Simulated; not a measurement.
The numbers below are computed, except where a source is named.
All-electron atom: the nobelium ion No2+ in [Rn] 5f13 7f1 (not the ground configuration). Level of theory: Dirac Kohn-Sham, PBE, spin-unpolarised, spherical densities, finite nucleus; open shells fill j = l - 1/2 first; Fermi nuclear charge, rms radius 5.9 fm (estimated from 0.836 A^(1/3) + 0.57 fm) (a radial shooting solver on a logarithmic mesh with Libxc functionals).

X-ray form factor f0, the Fourier transform of the density (f0(0) = 100):

sin(theta)/lambda (1/angstrom)  f0 (electrons)
0.05                                    98.209
0.1                                     95.782
0.15                                    92.016
0.2                                     87.555
0.25                                    82.766
0.3                                     77.971
0.4                                     69.167
0.5                                     61.840
0.6                                     55.862
0.8                                     46.768
1                                       40.140
1.25                                    33.879
1.5                                     28.865
2                                       21.148

Timing: the calculation behind this took 0.21 s of wall time on one thread (processor not recorded).
